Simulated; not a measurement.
Kinetic energies: the exact non-interacting value of the Kohn-Sham orbitals and orbital-free approximations, as 100 (|E| - |E exact|)/|E exact|, negative where the magnitude is too small. Species: Ar [Ar]; Am [Rn] 5f7 7s2; Br20+ [Ne] 3s2 3p3; Re [Xe] 4f14 5d5 6s2; Ni13+ [Ne] 3s2 3p3. Method: non-relativistic Kohn-Sham, LDA (Slater exchange, Perdew-Wang correlation), spin-polarised, spherical densities, point nucleus; computed with a radial shooting solver on a logarithmic mesh with Libxc functionals. Every spin shell is full or empty, so the densities are truly spherical. Functionals are evaluated on that one density, not self-consistently.

functional            Ar       Am    Br20+       Re    Ni13+
exact (hartree)  524.967  27682.5  2333.91  15774.7  1428.22
Thomas-Fermi       -7.06    -4.35    -6.72    -4.75    -6.79
von Weizsacker    -41.70   -66.61   -47.24   -63.82   -45.73
TF + vW           +51.24   +29.04   +46.04   +31.43   +47.47
TF + vW/9          -0.59    -0.64    -0.86    -0.73    -0.76
TF + vW/5          +4.60    +2.32    +3.83    +2.49    +4.06
LC94               +0.14    +0.04    -0.13    -0.02    -0.04
APBEK              +0.26    +0.06    -0.04    +0.01    +0.06
Perdew 92          -0.57    -0.64    -0.85    -0.72    -0.75
Pearson            -1.43    -0.78    -1.51    -0.89    -1.46
LKT               +28.99   +14.92   +25.51   +16.26   +26.48
DePristo-Kress     +0.06    -0.19    -0.21    -0.23    -0.12
Ernzerhof          -0.03    -0.45    -0.34    -0.51    -0.23

Run times: 5 timed runs behind this took 0.17 to 0.49 s of wall time each (median 0.19 s), on one thread (processor not recorded).
